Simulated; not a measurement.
A geometry optimisation was started from the structure below. SiH5, start shape: trigonal bipyramidal; pre-relaxed with frozen-core CCSD(T)/6-31G. The geometry shown is the pre-relaxed one.

```xyz
6

Si     0.0000     0.0000     0.0000
H      0.0000     0.0000     1.6780
H      0.0000     0.0000    -1.6780
H      1.5264     0.0000     0.0000
H     -0.7632     1.3219     0.0000
H     -0.7632    -1.3219     0.0000
```
Charge 0, spin multiplicity 2.

### Question
What does the optimisation end at, by frozen-core full CI/6-31G, unrestricted?

### Answer
After 2 energy evaluations the energy has fallen by 0.00 kcal/mol and the intended bonds are there, in a shape that is trigonal bipyramidal. The end point (D3h): first-order saddle, 839i cm⁻¹. The lowest imaginary mode moves mainly H4, H5, H6, H2, H3. The symmetry of the start probably held the run here.
Displaced along the imaginary mode, the structure relaxes by a further 21.3 kcal/mol and now it ends as separated H4Si + H (closest contact H2···H4 3.9 Å), SMILES [H].[SiH4]. No longer counted as bonds: Si1–H2 (1.68 → 4.13 Å). The end point (C3v): shallow minimum of a very loose contact (lowest mode 39 cm⁻¹).

Final geometry:
```xyz
6

Si     0.0000     0.0000    -0.5393
H      0.0000     0.0000     3.5882
H      0.0000     0.0000    -2.0554
H      1.4293     0.0000    -0.0343
H     -0.7147     1.2378    -0.0343
H     -0.7147    -1.2378    -0.0343
```

Full CI is exact only within this basis and frozen core, and gives the lowest state of the symmetry of its starting determinant. At the end point: Which piece holds the spin is not read from the run. At the end point: Distances between the pieces and their soft modes are only loosely converged. Bonds are judged by distance (1.2 times the sum of covalent radii, 1.32 for bridging hydrogen, 1.5 where pieces are held stiffly; atoms across a flat four-ring of two O, N, S or halogen bridges, and doubly bridged s-block atoms, are not joined).
